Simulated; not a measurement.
Starting geometry of a relaxation: [Ge(OH)3]+, start shape: trigonal pyramidal; pre-relaxed with PBE0/def2-TZVP. The geometry shown is the pre-relaxed one.

```xyz
7

Ge    -0.1590     0.0000    -0.0529
O      1.5424     0.0000    -0.0987
H      2.0756     0.0000     0.7080
O     -1.0999     1.4034    -0.1368
H     -0.6295     2.2503    -0.1415
O     -1.0999    -1.4034    -0.1368
H     -0.6295    -2.2503    -0.1415
```
Charge +1, spin multiplicity 1.

Level of theory: frozen-core MP2/def2-TZVP, restricted as run.

After 5 energy evaluations the energy has fallen by 0.24 kJ/mol and the intended bonds are there, in a shape that is trigonal planar. The end point (Cs): first-order saddle, 362i cm⁻¹. The lowest imaginary mode moves mainly H3. The symmetry of the start probably held the run here.
Followed downhill from there, the structure relaxes by a further 14.29 kJ/mol and now the bonds are those of the previous point, in a shape that is trigonal planar (now against before: another conformation, H–O–Ge–O torsions 0/180° against 5/94/177°). The end point (Cs): minimum.

Final distances Ge1–O2 1.701 Å, Ge1–O4 1.690 Å, Ge1–O6 1.695 Å; angles at Ge1 112, 118, 129°.

Another start of this set ends 9.05 kJ/mol lower at this level (trigonal planar; that end against this one: sorted bond angles differing by up to 9°; C3h). Bonds are judged by distance (1.2 times the sum of covalent radii, 1.32 for bridging hydrogen, 1.5 where pieces are held stiffly; atoms across a flat four-ring of two O, N, S or halogen bridges, and doubly bridged s-block atoms, are not joined).
